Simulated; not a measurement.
Values are calculated unless marked as measured or tabulated.
All-electron atom: U19+ in [Xe] 4f14 5d5. Code: a radial shooting solver on a logarithmic mesh with Libxc functionals. Model: scalar-relativistic Kohn-Sham, PW91, spin-polarised, spherical densities, point nucleus; open shells are filled with parallel spins first (spin-orbit coupling, left out, can overturn this in heavy ions).

Local quantities along the radius. ELF = 1/(1 + alpha^2) is the electron localisation function; alpha = (tau - tau_W)/tau_unif compares the Pauli kinetic energy density with that of the uniform gas (summed over spins). tau is taken from the large components.

```
   r/bohr * ELF (the largest magnitude, 1, reaches the edge; | marks zero)
0.0007237 |                                                      *
0.0009576 |                                                      *
 0.001257 |                                                      *
 0.001663 |                                                      *
   0.0022 |                                                      *
 0.002911 |                                                      *
 0.003852 |                                                      *
 0.005097 |                                                      *
  0.00669 |                                                     *
 0.008852 |                                                 *
  0.01171 |                                       *
   0.0155 |                       *
   0.0205 |                  *
  0.02713 |                           *
  0.03561 |                                      *
  0.04712 |                                      *
  0.06234 |                        *
  0.08249 |                    *
   0.1091 |                                   *
   0.1444 |                                   *
   0.1895 |                 *
   0.2508 |                           *
   0.3318 |                                      *
   0.4391 |                         *
   0.5809 |                    *
   0.7625 |                                       *
    1.009 |                                 *
    1.335 |       *
    1.766 *
    2.337 *
```

On this mesh the ELF has minima near r = 0.021, 0.071, 0.19, 0.50 bohr, which separate the shells, and maxima near 0.041 (0.75), 0.13 (0.71), 0.33 (0.72), 0.88 (0.73).

The calculation behind this took 0.43 s (wall time) on one thread of Arm Neoverse N1. The host was shared, so the time is rough.
